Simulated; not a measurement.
Reaction (redistribution): `C[SiH2][SiH2]Cl` + `N[CH](F)[SnH3]` → `NC(F)[SiH2]Cl` + `C[SiH2][SnH3]`

Computed with an electronic-structure code on PBE0-D4/def2-TZVP structures; ΔE is electronic, products minus reactants. CCSD(T)/CBS is the MP2 limit (def2-TZVPP, def2-QZVPP) plus CCSD(T) − MP2 in def2-TZVPP, frozen cores. This one scheme is used for every species. DFT in def2-TZVPP. B3LYP here is the variant with VWN-RPA as its local correlation; programs differ in this. Elements past krypton have def2 core potentials. For Sn outer-core shells are correlated without core-valence functions, which leaves a few kJ/mol of doubt a bond. One conformer a species, not always the lowest.

`C[SiH2][SiH2]Cl`:

```xyz
11

C     1.046   -0.590   -1.231
Si   -0.586    0.154   -0.689
Si   -0.660    0.344    1.641
Cl    1.022    1.389    2.249
H     1.164   -1.601   -0.834
H     1.878    0.017   -0.869
H     1.105   -0.641   -2.320
H    -1.734   -0.690   -1.128
H    -0.768    1.514   -1.267
H    -1.849    1.086    2.130
H    -0.618   -0.980    2.318
```

`N[CH](F)[SnH3]`:

Cartesian coordinates in Å:
```
N -0.126 -1.575 -0.041
C -0.728 -0.325 0.157
F -1.161 -0.123 1.492
Sn 0.643 1.288 -0.348
H -0.750 -2.355 0.129
H 0.731 -1.703 0.478
H -1.635 -0.260 -0.449
H 0.129 2.747 0.367
H 0.719 1.465 -2.043
H 2.178 0.840 0.256
```

`NC(F)[SiH2]Cl`:

Z-matrix (Å, degrees):
```
C
F 1 1.429
Si 1 1.898 2 104.6
N 1 1.398 2 113.3 3 -123.0
H 1 1.094 2 105.2 3 117.5
Cl 3 2.052 1 109.6 2 166.7
H 3 1.479 1 110.2 2 47.4
H 3 1.484 1 108.5 2 -74.8
H 4 1.010 1 114.2 2 63.4
H 4 1.010 1 114.2 2 -65.3
```

`C[SiH2][SnH3]`:

Z-matrix (Å, degrees):
```
C
Si 1 1.876
H 1 1.092 2 110.8
H 1 1.092 2 110.6 3 120.0
H 1 1.092 2 110.8 3 -120.0
Sn 2 2.563 1 111.5 3 60.0
H 2 1.490 1 110.3 3 -179.3
H 2 1.490 1 110.3 3 -60.7
H 6 1.711 2 111.0 1 -59.8
H 6 1.711 2 111.0 1 59.4
H 6 1.708 2 111.9 1 179.8
```

| level | ΔE (kJ/mol) | difference from CCSD(T)/CBS |
| --- | --- | --- |
| PBE-D4 | -40.7 | 4.3 |
| PBE0-D4 | -43.9 | 1.1 |
| B3LYP-D4 | -44.5 | 0.5 |
| ωB97X-V | -43.7 | 1.3 |
| ωB97M-V | -48.7 | -3.7 |
| PBE | -41.2 | 3.8 |
| r2SCAN | -45.4 | -0.4 |
| PBE0 | -44.4 | 0.6 |
| B3LYP | -45.4 | -0.4 |
| MP2/def2-TZVPP | -47.1 | -2.1 |
| CCSD/def2-TZVPP | -44.4 | 0.6 |
| CCSD(T)/def2-TZVPP | -43.2 | 1.8 |
| HF/def2-QZVPP | -50.7 | -5.7 |
| MP2/def2-QZVPP | -48.2 | -3.2 |
| HF/CBS(def2) | -50.7 | -5.7 |
| MP2/CBS(def2) | -49.0 | -4.0 |
| CCSD(T)/CBS | -45.0 | 0 |

Largest T1 diagnostic among the species: 0.013.

From PBE to PBE0 (25 % exact exchange), in def2-TZVPP and without D4, ΔE moves by −3.2 kJ/mol. In def2-TZVPP, CCSD(T) changes the Hartree–Fock value by +7.3 kJ/mol (the triples alone add +1.3 kJ/mol) and MP2 changes it by +3.4 kJ/mol.

CCSD(T)/CBS has its own doubt, a few kJ/mol and more with outer-core shells, so smaller differences from it don't rank the levels.

Wall-clock times of runs on species here (10 to 11 atoms): PBE-D4/def2-TZVPP single point (4 runs), 1.9 to 6.5 s each on 2 to 4 threads; B3LYP-D4/def2-TZVPP single point (4 runs), 3.5 to 14 s each on 2 to 4 threads; wB97M-V/def2-TZVPP single point (4 runs), 8.5 to 27 s each on 2 to 4 threads; MP2/def2-QZVPP single point (3 runs), 15 to 24 s each on 4 threads; PBE0-D4/def2-TZVP relaxation (4 runs), 15 to 72 s each on 2 to 4 threads; PBE0-D4/def2-TZVP vibrational analysis (2 runs), 95 s to 7.8 min each on 2 to 4 threads. They ran on Arm Neoverse V1 or Arm Neoverse V2 (where recorded). Some hosts were shared, and the program was a development build.
